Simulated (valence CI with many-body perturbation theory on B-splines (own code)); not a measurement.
Lv34+: E2, M1 decay

Calculated by relativistic CI+MBPT: four valence electrons over a frozen Dirac-Fock core [Xe] 4f14 5d10, radial functions for each j: 8 s, 8 p, 9 d, 9 f, 6 g, 3 h, 2 i, with the one-electron correlation potential Σ1 (screened to all orders), the two-electron term Σ2, the three-electron term Σ3, Breit, model QED; selected single and double excitations, second order for the rest (own B-spline code, finite nucleus).

The last digits are not significant, and no measured levels were compared; by estimate large intervals hold to a few tenths of a per cent, small ones and those within an open d or f shell to about a per cent. Core correlation moves these levels by up to 15000 cm⁻¹, and in measured spectra 5 to 20 % of such shifts remained as error; rates that hang on mixing are uncertain with them. The start configuration was taken from a lighter ion of the sequence.

Lines 1 to 50 of 120 in falling wavelength, among levels below 246900 cm⁻¹, chosen from the decays that carry over 1 % of a level's rate. Wavelengths and rates use the calculated energies. Electric multipoles are in the length gauge, E1 and E2 with the static RPA response of the core. S is in atomic units (e²a₀⁴ for E2 and M2, e²a₀⁶ for E3), for M1 in squared Bohr magnetons. Weak lines are less certain than strong ones. Lines between different terms over intervals too small for the method are left out, as are lines whose strength nearly cancels.

Levels are named by their leading jj configuration (3d3/2^4 stands for four electrons in 3d with j = 3/2), which in mixed levels can hold well under half, so a name can repeat and another be missing. Letters in brackets count levels of one name in rising energy.

```tsv
λ vac (nm)	Upper	Lower	Type	A (s⁻¹)	S (a.u.)
3384	(5f5/2^3 5f7/2) J=8	(5f5/2^3 5f7/2) J=7	M1	2.03e-01	4.96e+00
2352	(5f5/2^3 5f7/2) J=7	(5f5/2^3 5f7/2) J=6 [a]	M1	1.11e+00	8.02e+00
833.8	(5f5/2^3 5f7/2) J=5 [c]	(5f5/2^3 5f7/2) J=4 [c]	M1	1.64e+01	3.87e+00
805.6	(5f5/2^3 5f7/2) J=3 [c]	(5f5/2^3 5f7/2) J=4 [c]	M1	2.44e+01	3.31e+00
502.4	(5f5/2^2 5f7/2^2) J=5 [b]	(5f5/2^2 5f7/2^2) J=4 [a]	M1	1.19e+02	6.16e+00
466.8	(5f5/2^3 5f7/2) J=6 [a]	(5f5/2^3 5f7/2) J=5 [a]	M1	2.07e+02	1.02e+01
461.4	(5f5/2^4) J=2	(5f5/2^4) J=4	E2	8.90e-03	8.31e-02
444.1	(5f5/2^3 5f7/2) J=5 [b]	(5f5/2^3 5f7/2) J=6 [a]	M1	2.84e+01	1.01e+00
436.7	(5f5/2^3 5f7/2) J=2 [c]	(5f5/2^3 5f7/2) J=1 [b]	M1	2.03e+02	3.13e+00
431.4	(5f5/2^2 5f7/2^2) J=8 [b]	(5f5/2^2 5f7/2^2) J=7 [a]	M1	1.02e+02	5.18e+00
358.7	(5f5/2^3 5f7/2) J=4 [b]	(5f5/2^3 5f7/2) J=3 [b]	M1	1.92e+02	2.95e+00
323.7	(5f5/2^3 5f7/2) J=5 [b]	(5f5/2^3 5f7/2) J=4 [a]	M1	1.82e+02	2.52e+00
319.6	(5f5/2^3 5f7/2) J=4 [b]	(5f5/2^3 5f7/2) J=3 [a]	M1	2.62e+01	2.85e-01
318.7	(5f5/2^3 5f7/2) J=4 [c]	(5f5/2^3 5f7/2) J=5 [b]	M1	1.01e+02	1.09e+00
318.1	(5f5/2^3 5f7/2) J=5 [c]	(5f5/2^3 5f7/2) J=4 [b]	M1	2.08e+02	2.72e+00
313.9	(5f5/2^3 5f7/2) J=3 [c]	(5f5/2^3 5f7/2) J=4 [b]	M1	2.70e+01	2.17e-01
285.1	(5f5/2^3 5f7/2) J=6 [b]	(5f5/2^3 5f7/2) J=5 [b]	M1	6.26e+01	7.00e-01
253.3	(5f5/2^2 5f7/2^2) J=6 [b]	(5f5/2^2 5f7/2^2) J=6 [a]	M1	1.74e+02	1.36e+00
233.5	(5f5/2^3 5f7/2) J=4 [b]	(5f5/2^3 5f7/2) J=4 [a]	M1	2.82e+01	1.20e-01
230.5	(5f5/2^3 5f7/2) J=5 [c]	(5f5/2^3 5f7/2) J=5 [b]	M1	7.14e+01	3.57e-01
227.6	(5f5/2^3 5f7/2) J=5 [b]	(5f5/2^3 5f7/2) J=5 [a]	M1	1.37e+02	6.58e-01
212.8	(5f5/2^2 5f7/2^2) J=5 [b]	(5f5/2^3 5f7/2) J=6 [b]	M1	1.23e+02	4.84e-01
211.3	(5f5/2^3 5f7/2) J=4 [c]	(5f5/2^3 5f7/2) J=3 [b]	M1	1.24e+03	3.91e+00
207.9	(5f5/2^4) J=0	(5f5/2^4) J=2	E2	2.11e+00	7.32e-02
189.3	(5f5/2^3 5f7/2) J=3 [c]	(5f5/2^3 5f7/2) J=2 [b]	M1	1.06e+02	1.87e-01
189.3	(5f5/2^3 5f7/2) J=2 [c]	(5f5/2^3 5f7/2) J=2 [b]	M1	3.39e+02	4.26e-01
187.5	(5f5/2^3 5f7/2) J=6 [b]	(5f5/2^3 5f7/2) J=7	M1	1.11e+02	3.52e-01
184.2	(5f5/2^2 5f7/2^2) J=4 [c]	(5f5/2^3 5f7/2) J=4 [c]	M1	8.56e+02	1.78e+00
179.0	(5f5/2^3 5f7/2) J=4 [b]	(5f5/2^3 5f7/2) J=5 [a]	M1	4.57e+01	8.73e-02
167.4	(5f5/2^3 5f7/2) J=3 [c]	(5f5/2^3 5f7/2) J=3 [b]	M1	3.14e+02	3.82e-01
167.3	(5f5/2^3 5f7/2) J=2 [c]	(5f5/2^3 5f7/2) J=3 [b]	M1	3.25e+01	2.82e-02
166.6	(5f5/2^2 5f7/2^2) J=0 [a]	(5f5/2^3 5f7/2) J=1 [b]	M1	9.50e+02	1.63e-01
160.6	(5f5/2^3 5f7/2) J=4 [c]	(5f5/2^3 5f7/2) J=4 [a]	M1	3.55e+02	4.90e-01
160.6	(5f5/2^3 5f7/2) J=3 [c]	(5f5/2^3 5f7/2) J=2 [a]	M1	4.09e+02	4.40e-01
160.5	(5f5/2^3 5f7/2) J=2 [c]	(5f5/2^3 5f7/2) J=2 [a]	M1	2.07e+02	1.58e-01
158.3	(5f5/2^3 5f7/2) J=3 [c]	(5f5/2^3 5f7/2) J=3 [a]	M1	3.06e+01	3.15e-02
158.3	(5f5/2^3 5f7/2) J=2 [c]	(5f5/2^3 5f7/2) J=3 [a]	M1	1.36e+02	1.00e-01
155.9	(5f5/2^2 5f7/2^2) J=5 [a]	(5f5/2^3 5f7/2) J=5 [b]	M1	2.63e+03	4.06e+00
152.1	(5f5/2^2 5f7/2^2) J=4 [b]	(5f5/2^3 5f7/2) J=4 [b]	M1	1.09e+03	1.28e+00
151.8	(5f5/2^3 5f7/2) J=5 [c]	(5f5/2^3 5f7/2) J=6 [a]	M1	6.77e+01	9.66e-02
150.4	(5f5/2^2 5f7/2^2) J=6 [a]	(5f5/2^3 5f7/2) J=6 [a]	M1	2.35e+03	3.86e+00
144.5	(5f5/2^3 5f7/2) J=1 [b]	(5f5/2^4) J=0	M1	8.65e+03	2.90e+00
143.8	(5f5/2^3 5f7/2) J=1 [a]	(5f5/2^4) J=2	M1	6.70e+03	2.22e+00
135.6	(5f5/2^2 5f7/2^2) J=4 [c]	(5f5/2^3 5f7/2) J=4 [b]	M1	4.34e+02	3.62e-01
135.3	(5f5/2^2 5f7/2^2) J=7 [a]	(5f5/2^3 5f7/2) J=7	M1	5.46e+03	7.52e+00
134.9	(5f5/2^3 5f7/2) J=5 [a]	(5f5/2^4) J=4	M1	1.48e+04	1.49e+01
134.6	(5f5/2^3 5f7/2) J=5 [c]	(5f5/2^3 5f7/2) J=4 [a]	M1	2.81e+02	2.79e-01
133.9	(5f5/2^3 5f7/2) J=3 [c]	(5f5/2^3 5f7/2) J=4 [a]	M1	3.49e+01	2.18e-02
133.5	(5f5/2^2 5f7/2^2) J=3 [b]	(5f5/2^3 5f7/2) J=4 [b]	M1	2.45e+03	1.51e+00
132.8	(5f5/2^3 5f7/2) J=4 [c]	(5f5/2^3 5f7/2) J=5 [a]	M1	3.27e+01	2.56e-02
```

The calculation behind this needed 5.3 min (wall time) on one thread of Intel Xeon 6975P-C (Granite Rapids). The host was shared, so the time is rough.
